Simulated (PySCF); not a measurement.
## Vibration and rotation of CmO

ROHF constants of CmO, nonet, about 7.1 electrons in the 5f shell (Mulliken) (Cm ANO-RCC-VDZP, O ANO-RCC-VDZP; spin-free X2C with a Gaussian nucleus (PySCF 2.14); masses 247.0703 and 15.9949 u):

| Property | Result |
| --- | --- |
| ωe | 840.9 cm⁻¹ |
| ωexe | 1.83 cm⁻¹ |
| Be | 0.32465 cm⁻¹ |
| αe | 0.00106 cm⁻¹ |
| D (centrifugal) | 1.94e-07 cm⁻¹ |

**Question.** Give the vibrational terms G(v) and spacings up to v = 6.

**Answer.** G(v) = ωe(v+½) − ωexe(v+½)².

```
v  G(v) (cm⁻¹)  G(v) − G(v−1)  Bv (cm⁻¹)
0        420.0                    0.3241
1       1257.2          837.2     0.3231
2       2090.8          833.6     0.3220
3       2920.7          829.9     0.3209
4       3747.0          826.3     0.3199
5       4569.6          822.6     0.3188
6       5388.5          818.9     0.3178
```

These are scalar-relativistic numbers at best; spin–orbit coupling would shift them, the dissociation energy most. Hartree–Fock leaves out correlation, which carries a large part of most bond energies and some tenths to 1 eV of ionisation energies. With d or f electrons several states lie close, and the lowest PBE0 determinant need not be the measured ground state.
